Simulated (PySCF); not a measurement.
NICS in rings of unrelated molecules.

NICS is the negative of the GIAO shielding at a point without a nucleus: at the ring centre (0) and 1 Å above and below it (1); zz is the component along the ring normal. Level: GIAO PBE0/pcSseg-1 (PySCF, non-relativistic, gas phase) on the GFN2-xTB geometries, one conformer each. Atom numbers follow the mapped SMILES.

Task: Order these rings by mean NICS(1)zz, lowest (most negative) first (ppm).
A. ring Si2–C3–C4–C5–C6 in `[CH3:1][Si@@H:2]1[CH2:3][CH2:4][CH2:5][C@:6]1([F:7])[C:8]#[N:9]`
B. ring Si3–Si4–Si5–Si6 in `[CH2:1]=[CH:2][Si@@H:3]1[SiH2:4][SiH2:5][Si@@H:6]1[CH3:7]`
C. ring P2–C7–C8 in `[O:1]=[P:2]1([C:3]([F:4])([F:5])[F:6])[CH2:7][CH2:8]1`
D. ring C4–C5–Si6–N9 in `[CH3:1][C:2]#[C:3][C@@H:4]1[CH2:5][Si@H:6]([CH2:7][F:8])[NH:9]1`
E. ring C3–C4–P5–C6–C8–P9 in `[CH3:1][CH2:2][c:3]1[cH:4][p:5][c:6]([CH3:7])[cH:8][p:9]1`
F. ring C4–C5–C6 in `[CH3:1][N:2]([CH3:3])[c+:4]1[cH:5][cH:6]1` (charge +1)
G. ring Si6–C7–C8 in `[NH2:1][CH2:2][C:3]#[C:4][CH2:5][Si@@H:6]1[CH2:7][C@H:8]1[F:9]`

Result: E (-23.7), F (-18.9), G (-15.4), C (-12.0), A (-1.6), D (2.2), B (6.9).

| SMILES | ring | NICS(0) | NICS(1) | NICS(1)zz | HOMA | rms pucker (Å) | ring atoms with four or more neighbours |
| --- | --- | --- | --- | --- | --- | --- | --- |
| CCc1cpc(C)cp1 | 6-membered ring with 2 P; formal bonds all aromatic | -6.6 | -9.8 | -23.7 | 0.82 | 0.00 | 0 |
| CN(C)[c+]1cc1 | 3-membered carbocycle; bonds drawn aromatic by RDKit's count | -27.0 | -11.5 | -18.9 | 0.65 | 0.00 | 0 |
| NCC#CC[Si@@H]1C[C@H]1F | 3-membered ring with Si; formal bonds all single | -21.6 | -7.2 | -15.4 | – | 0.00 | 3 |
| O=P1(C(F)(F)F)CC1 | 3-membered ring with P; formal bonds all single | -21.8 | -6.0 | -12.0 | – | 0.00 | 3 |
| C[Si@@H]1CCC[C@]1(F)C#N | 5-membered ring with Si; formal bonds all single | -4.0 | -3.7 | -1.6 | – | 0.20 | 5 |
| CC#C[C@@H]1C[Si@H](CF)N1 | 4-membered ring with N and Si; formal bonds all single | -4.8 | -1.3 | 2.2 | – | 0.07 | 3 |
| C=C[Si@@H]1[SiH2][SiH2][Si@@H]1C | 4-membered ring with 4 Si; formal bonds all single | 3.3 | -0.2 | 6.9 | – | 0.01 | 4 |

NICS(0) gives another order. The isotropic NICS(1) gives another order. HOMA uses Krygowski's 1993 parameters; it is left out where a ring has a four-coordinate atom, a triple bond, no multiple bond or a kind of bond without parameters. NICS(1) and NICS(1)zz are means over the two faces.

Timing: 7 timed runs behind this (PBE0/pcSseg-1 NMR shielding; inputs of 12 to 19 atoms) took 17 s to 3.7 min of wall time each (median 71 s), on one thread of various Arm Neoverse and Intel Xeon processors (where recorded). Some hosts were shared with other jobs, which can slow a run.
